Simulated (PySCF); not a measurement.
Cost of excited-state runs on `C[OH]->[Li+](<-[OH]C)(<-[OH]C)<-[OH]C`, [C₄H₁₆LiO₄]+, charge +1

Bonds: Li1-O2, Li1-O8, Li1-O14, Li1-O20, O2-C3, O8-C9, O14-C15, O20-C21. O2 carries H4; C3 carries H5, H6, H7; O8 carries H10; C9 carries H11, H12, H13; O14 carries H16; C15 carries H17, H18, H19; O20 carries H22; C21 carries H23, H24, H25.

Total charge +1.

PySCF with density fitting, on 1 thread of an Arm Neoverse V1, shared host. Command: `OMP_NUM_THREADS=1 python excited_run.py task.json out`

(1) How long does each of these runs take, and how much memory?
- magnetisability and related constants, BP86/def2-SVP; usual settings
- magnetisability and related constants, HCTH407/def2-SVP; usual settings

## Answers

(1) 
| run | level | basis functions | wall time | peak memory (GiB) |
| --- | --- | --- | --- | --- |
| magnetisability and related constants | BP86/def2-SVP | 201 | 57 s | 0.71 |
| magnetisability and related constants | HCTH407/def2-SVP | 201 | 57 s | 0.71 |

Times from a shared host are rough.
